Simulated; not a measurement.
Results of a calculation; reference values are marked as such.
Correlation energies from several functionals, in hartree. Species: O4+ [He] 2s2; Rg [Rn] 5f14 6d10 7s1; Mg [Ne] 3s2. Level of theory: non-relativistic Kohn-Sham, exchange-only PBE, spin-polarised, spherical densities, point nucleus (a radial shooting solver on a logarithmic mesh with Libxc functionals). Every spin shell is full or empty, so the densities are truly spherical. Functionals are evaluated on that one density, not self-consistently.

functional        O4+       Rg        Mg
PW92         -0.30761  -12.083  -0.88652
Wigner       -0.20647  -6.0190  -0.60409
Chachiyo     -0.30168  -11.964  -0.86940
PBEsol       -0.12458  -8.1586  -0.48189
PW91         -0.11668  -7.8445  -0.44701
OP (B88)     -0.13389  -6.1151  -0.44292
revTPSS      -0.10710  -7.3891  -0.42551
r2SCAN       -0.10311  -7.3972  -0.41321
B95          -0.13201  -9.1850  -0.46783
Tao-Mo      -0.079075  -7.2171  -0.36729

Run times: 3 timed runs behind this took 0.07 to 0.36 s of wall time each, on one thread (processor not recorded).
